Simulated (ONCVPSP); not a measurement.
# Co ONCV: all-electron and pseudo phase curves

cobalt (Co), optimised norm-conserving Vanderbilt (ONCV), made with ONCVPSP 4.0.1 (BLYP, scalar-relativistic). Core [Ar], reference 3d7 4s2. Waves: 4s: rc 2.30 bohr, ncon 3, nbas 8, qcut 3.6 1/bohr, 3 projectors, debl 0.4 Ha; p scattering state at 0.23 Ha: rc 2.30 bohr, ncon 4, nbas 9, qcut 4 1/bohr, 1 projector; 3d: rc 1.10 bohr, ncon 3, nbas 8, qcut 15.7 1/bohr, 2 projectors, debl 2.4 Ha. Local part: polynomial inside 1.10 bohr (lpopt 5, dvloc0 1 Ha). Core correction: Teter function, fcfact 2.5, rcfact 1.25.

In the p channel the program set the typed energies aside and used 0.050 Ha.

The phase is arctan(r·R′/R) of the radial function R(r), unwrapped; energies in Ha, scanned from -2 to 5 Ha. A pole is an energy at which the radial function vanishes at the test radius. The pseudo phase is shifted by a multiple of π to meet the all-electron one at the reference energy, and phase errors are pseudo minus all-electron; the curves can meet again beyond the range given. Levels narrower than the energy grid can be missing from the lists of poles.

```csv
channel,radius (bohr),reference energy (Ha),"poles, all-electron","poles, pseudo",unbroken range about the reference energy with phases within 0.05 rad,phase error 1 Ha above the reference energy (rad)
s,2.33,-0.20,1.11,1.11,the whole range,+0.000
p,2.33,0.05,1.69,"0.75, 2.09",below 0.5,-2.985
d,1.12,-0.30,1.46,1.46,the whole range,+0.000
```

Note: no bound ghost flagged but for a GHOST(-) flag that falls on a real empty level of the atom; GHOST(+) flagged for s at 0.29 eV, p at 21.1 eV.

Phases in the p channel:

| E (Ha) | all-electron | pseudo |
| --- | --- | --- |
| -1.98 | 1.295 | 1.272 |
| -1.62 | 1.243 | 1.226 |
| -1.26 | 1.172 | 1.155 |
| -0.90 | 1.052 | 1.034 |
| -0.54 | 0.805 | 0.785 |
| -0.18 | 0.175 | 0.164 |
| 0.18 | -0.757 | -0.761 |
| 0.54 | -1.197 | -1.252 |
| 0.90 | -1.384 | -4.051 |
| 1.26 | -1.488 | -4.536 |
| 1.62 | -1.560 | -4.633 |
| 1.98 | -1.620 | -4.695 |
| 2.34 | -1.682 | -4.748 |
| 2.70 | -1.762 | -4.801 |
| 3.06 | -1.893 | -4.865 |
| 3.42 | -2.215 | -4.964 |
| 3.78 | -3.294 | -5.176 |
| 4.14 | -4.164 | -5.926 |
| 4.50 | -4.415 | -7.163 |
| 4.86 | -4.522 | -7.522 |

The ONCVPSP run behind this needed 4.1 s on one thread (processor not recorded).
